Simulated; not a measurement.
Species: Be II. Configuration: 1s1 2s1 2p1 (not the ground configuration).

All-electron calculation, non-relativistic Kohn-Sham, PBEsol, spin-polarised, spherical densities, point nucleus; open shells are filled with parallel spins first. Program: a radial shooting solver on a logarithmic mesh with Libxc functionals.

Energy parts (eV):
part                    energy
total                 -271.841
kinetic                271.107
electron-nucleus      -590.472
Hartree                 97.580
exchange-correlation   -50.057

Orbitals (lengths in bohr, moments of r in powers of bohr; r(max) is where P^2 peaks):
| orbital | occ. | eigenvalue (eV) | r(max) | <r> | <r^2> |
|---|---|---|---|---|---|
| 1s up | 1 | -155.4312 | 0.2511 | 0.3839 | 0.1984 |
| 2s up | 1 | -18.8746 | 1.571 | 1.892 | 4.216 |
| 2p up | 1 | -14.8603 | 1.389 | 1.791 | 3.941 |

The highest occupied level is 2p up at -14.860 eV. Spin moment in Bohr magnetons: 3. Virial ratio -V/T = 2.00271. Summed over all electrons, <r^2> = 8.355 bohr^2, which gives a Langevin (diamagnetic) susceptibility term of -6.62 x 10^-6 cm^3/mol. The electron density at the nucleus is 21.44 e/bohr^3.

Run time: the run behind this took 0.05 s of wall time on one thread (processor not recorded).
